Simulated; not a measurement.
C2H2Si, SMILES `C#C[SiH]` (charge 0, multiplicity 3).

Cartesian coordinates (Å):
SMILES: C#C[SiH]
```xyz
5

C      1.3431     0.2039    -0.1975
C      0.2260    -0.1171     0.1593
Si    -1.3423    -0.7264     0.7306
H      2.3147     0.5039    -0.5171
H     -2.5414     0.1358     0.5776
```
Charge 0, spin multiplicity 3.

Problem. Give the CASSCF energy and the corrected energy for frozen-core SC-NEVPT2@CASSCF(2e,2o)/cc-pVTZ // PBE0-D3(BJ)/def2-TZVP.

Solution. 
A triplet in a (2e,2o) space has one electron in each active orbital, so the CASSCF reference is the ROHF one. The CASSCF energy comes out as -365.7336 Ha and the corrected energy comes out as -366.1128 Ha.
